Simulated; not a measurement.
Born–Oppenheimer molecular dynamics of H₉NOSi₂ (13 atoms, charge 0, multiplicity 1). It starts at the highest image of a converged band. Of that band: Neighbouring images differ by up to 2.1 eV, so the band resolves the path poorly. A vibrational analysis at the climbing image gives one clearly imaginary mode, 911i cm⁻¹: a first-order saddle point.

All numbers below come from UKS PBE/6-31G* in the program.

- ensemble: NVE (velocity Verlet)
- time step: 0.5 fs
- steps asked: 200
- starting velocities drawn for: 300 K
- seed: 3490

First frame:

```xyz
13
Properties=species:S:1:pos:R:3
Si -0.098 -0.834 -0.063
O -1.347 0.250 0.921
H -1.065 -1.286 -1.108
H 1.308 -0.839 -0.605
N 0.187 -1.835 1.344
H -0.856 1.035 0.232
Si 0.383 1.693 -1.153
H -0.959 0.403 1.817
H -0.580 -2.213 1.902
H 0.983 -2.472 1.325
H 1.781 2.016 -0.685
H 0.543 1.054 -2.512
H -0.281 3.028 -1.415
```

(1) What does the run give?

(2) What happens to the structure?

(3) How do temperature and energy run in time?

## Answers

(1) All steps were run.

* steps done: 200
* time covered: 100 fs
* mean temperature over the second half: 1435 K
* spread of the potential energy over the second half: 8.6 meV per atom
* mean potential energy of the second half above the start: -124.2 meV per atom

The conserved energy stayed within 0.27 meV per atom of its start (net change -0.066 meV per atom), so the integration is sound. The kinetic energy rose, since the run started high on the potential surface and went downhill. It ends in pieces (H4Si + H5NOSi), so much of that is their flight and rotation, not heat. A run of 0.1 ps of so small a system gives no equilibrium averages. The orbitals stay closed-shell, which can raise the energy where a bond breaks towards radicals; this wasn't checked here.

(2) Between its relaxed ends the band would form Si1–Si7, O2–H6 and break Si1–O2, H6–Si7. These pairs go: Si1–Si7 2.79 → 5.07 Å, O2–H6 1.15 → 6.01 Å, Si1–O2 1.92 → 1.76 Å, H6–Si7 1.97 → 1.38 Å. In the last frame they stand as before the step (other bonds may differ from the relaxed reactants and products). It ends as H4Si + H5NOSi. Pairs count as bonded within 1.25 times the sum of covalent radii (0.12 Å more for H–H). This is one draw of velocities; another would differ in detail.

(3) 
```
time (fs)  T (K)  potential energy less start (eV)  conserved less start (meV/atom)
      0.0    300                             0.000                             0.00
      8.0    134                             0.237                             0.08
     16.0    210                             0.129                             0.10
     24.0    455                            -0.219                             0.08
     32.0    698                            -0.564                             0.10
     40.0   1182                            -1.254                             0.03
     48.0   1247                            -1.345                             0.11
     56.0   1438                            -1.619                            -0.13
     64.0   1381                            -1.535                             0.08
     72.0   1523                            -1.740                            -0.07
     80.0   1390                            -1.549                             0.11
     88.0   1522                            -1.739                            -0.14
     96.0   1368                            -1.517                             0.09
```

Time of the run: 5.7 min on 2 threads of AMD EPYC 9R14 (Zen 4) (shared host), peak memory 0.19 GiB.
